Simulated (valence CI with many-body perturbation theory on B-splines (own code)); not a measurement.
Results of a calculation; reference values are marked as such.
**A CI+MBPT run for Ds⁴⁶⁺**

Method: valence CI with perturbative core correlation (CI+MBPT): four valence electrons over a frozen Dirac-Fock core [Kr] 4d10 4f14, a basis of 6 s, 6 p, 5 d, 3 f, 1 g functions for each j, with the one-electron correlation potential Σ1 (screened to all orders), the two-electron term Σ2, the three-electron term Σ3, Breit, model QED; selected single and double excitations, second order for the rest, scaled by the run's own slope (own B-spline code, finite nucleus).

Command, and the settings that its task file holds:

```sh
python run_cv.py task.json out
```

```
atom Ds  Z=110  mass_number=282  rms_radius_fm=6.0522
core [Kr] 4d10 4f14
valence 5s2 5p2
avg = 1
basis = S
breit = 1
cap = 10000
capref = 1200
cscale = 1
de = 0.0
dress = 0
eps = 2e-08
extrap = 1
h = 0.8
hh = 1
l2 = 3
lcore = 6
maxit = 60
n2 = 5
natural = 1
nlev = 21
nno = [3, 3, 3, 2, 1]
nroot = 26
nsp = [3, 3, 2, 1, 0]
pt2 = 1
qed = 1
rpa = 1
s1 = 1
s2 = 1
s3 = 1
screen = 1
tol = 2e-05
whole = 1
```

It took 38 s on 1 thread of Intel(R) Xeon(R) Platinum 8488C (Sapphire Rapids) (shared host).

Log. The first blocks belong to the next ion, which gives the ionisation energy. Fields: 2J, parity (1 odd), roots, reference size, generating configurations, candidates as configurations/state functions, variational space P, stored matrix elements, Davidson steps; e2 is the range of second-order energies in hartree. The first line gives the box (bohr), its intervals, the orbitals and the steps of their self-consistent field. Window is the range of levels sought, series limit the energy at which the first omitted orbital would enter, core excitation an estimate of the first excitation out of the core, left out the lowest levels not solved, and shifts from estimates the range by which levels moved from their first estimate, all in cm⁻¹.

```
rmax 3.2 intervals 33 orbitals 36 references ['5s2 5p2', '5s 5p3', '5s2 5p 5d', '5s2 5p 5f', '5s 5p2 5d'] scf 4 t 0.8
2J=1 par=1 roots 2 ref 34 generators 3 cand 896/1311 P 558/819 nnz 0 it 0
2J=1 par=1 roots 2 ref 34 generators 7 cand 812/1228 P 657/960 nnz 0 it 0
   second order: generators 10 cand 905/1388 e2 -0.00000 -0.00000
reference levels 492, estimated 13, window 2920487 1/cm; series limit 6891264, core excitation 3650609
2J=0 par=0 roots 2 ref 27 generators 5 cand 1835/2943 P 793/1114 nnz 0 it 0
2J=0 par=0 roots 2 ref 27 generators 8 cand 2387/3992 P 1049/1518 nnz 0 it 4
   second order: generators 12 cand 3963/7356 e2 -0.00002 -0.00001
2J=2 par=0 roots 2 ref 45 generators 3 cand 1258/4680 P 998/2961 nnz 1.3e+06 it 3
2J=2 par=0 roots 2 ref 45 generators 6 cand 2854/12235 P 1209/3644 nnz 1.8e+06 it 4
   second order: generators 12 cand 3410/15467 e2 -0.00002 -0.00001
2J=4 par=0 roots 2 ref 63 generators 4 cand 1657/7633 P 1141/3584 nnz 1.8e+06 it 4
2J=4 par=0 roots 2 ref 63 generators 10 cand 2956/16158 P 1333/4421 nnz 2.4e+06 it 5
   second order: generators 16 cand 4027/24853 e2 -0.00003 -0.00002
2J=4 par=1 roots 2 ref 71 generators 4 cand 1949/8099 P 1061/3599 nnz 1.7e+06 it 4
2J=4 par=1 roots 2 ref 71 generators 10 cand 3256/17971 P 1420/4849 nnz 2.8e+06 it 5
   second order: generators 15 cand 3833/23182 e2 -0.00002 -0.00002
2J=2 par=1 roots 2 ref 60 generators 3 cand 1160/3576 P 1116/3057 nnz 1.3e+06 it 4
2J=2 par=1 roots 2 ref 60 generators 11 cand 3566/16148 P 1375/3921 nnz 1.8e+06 it 5
   second order: generators 15 cand 4214/19999 e2 -0.00002 -0.00002
left out: unestimated 4460435, estimated 3603035, shifts from estimates -10 to 10
operators 3.8
```

The Davidson iterations converged. The settings are bad on purpose, so the numbers may not be properties of the ion.

The last digits are not significant, and no measured levels were compared; by estimate large intervals hold to a few tenths of a per cent, small ones and those within an open d or f shell to about a per cent. The list stops below the first excitations out of the core. The start configuration was taken from a lighter ion of the sequence.

```
Valence energy                            : -332.0677 hartree
Ionisation energy                         : 2129 eV
Reference configurations for the orbitals : 5s2 5p2, 5s 5p3, 5s2 5p 5d, 5s2 5p 5f, 5s 5p2 5d
Radial orbitals                           : 36
Box radius                                : 3.177 bohr
Largest variational space                 : 4849
Lowest levels                             : (5s^2 5p1/2^2) J=0 0.00, (5s^2 5p1/2 5p3/2) J=1 235.60, (5s^2 5p1/2 5p3/2) J=2 239.00, (5s 5p1/2^2 5p3/2) J=2 342.92, (5s 5p1/2^2 5p3/2) J=1 354.40 eV
```

Levels are named by their leading jj configuration (3d3/2^4 stands for four electrons in 3d with j = 3/2), which in mixed levels can hold well under half, so a name can repeat and another be missing.
